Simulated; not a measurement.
Values are calculated unless marked as measured or tabulated.
Es I, 99 electrons, occupied as [Rn] 5f11 7s2. Code: a radial shooting solver on a logarithmic mesh with Libxc functionals. Model: scalar-relativistic Kohn-Sham, exchange-only PBE, spin-unpolarised, spherical densities, point nucleus.

Normalised radial functions P(r) = r R(r), r in bohr:

```
   r/bohr * 5p, o 6p, + 7s (the largest magnitude, 1.35, reaches the edge; | marks zero, & curves that meet)
0.0005084                             &
0.0008282                             &
 0.001338                             &+
  0.00218                             o&
 0.003524                             o&
  0.00574                             |&*
 0.009277                             + o *
  0.01511                             +  o   *
  0.02462                            +|  o     *
  0.03979                            +| o   *
  0.06481                        *  o |+
   0.1047                 *      o    | +
   0.1706                            +| o  *
   0.2758                            +|     o         *
   0.4492            *        o       |  +
   0.7318  *                        & |
    1.183                      *  +   |               o
    1.927                             *    +        o
    3.114                             *   o      +
    5.072                             &       +
    8.197                             & +
    13.35                             &
```

5p: eigenvalue -271.04 eV, 3 radial nodes at r = 0.0541, 0.154, 0.362 bohr, <r> = 0.655 bohr, 90 % of the charge inside 0.930 bohr. 6p: eigenvalue -23.536 eV, 4 radial nodes at r = 0.0539, 0.153, 0.348, 0.774 bohr, <r> = 1.64 bohr, 90 % of the charge inside 2.39 bohr. 7s: eigenvalue -3.427 eV, 6 radial nodes at r = 0.0133, 0.0560, 0.144, 0.314, 0.658, 1.53 bohr, <r> = 4.00 bohr, 90 % of the charge inside 6.04 bohr.

Timing: the calculation behind this needed 0.23 s on one thread (processor not recorded).
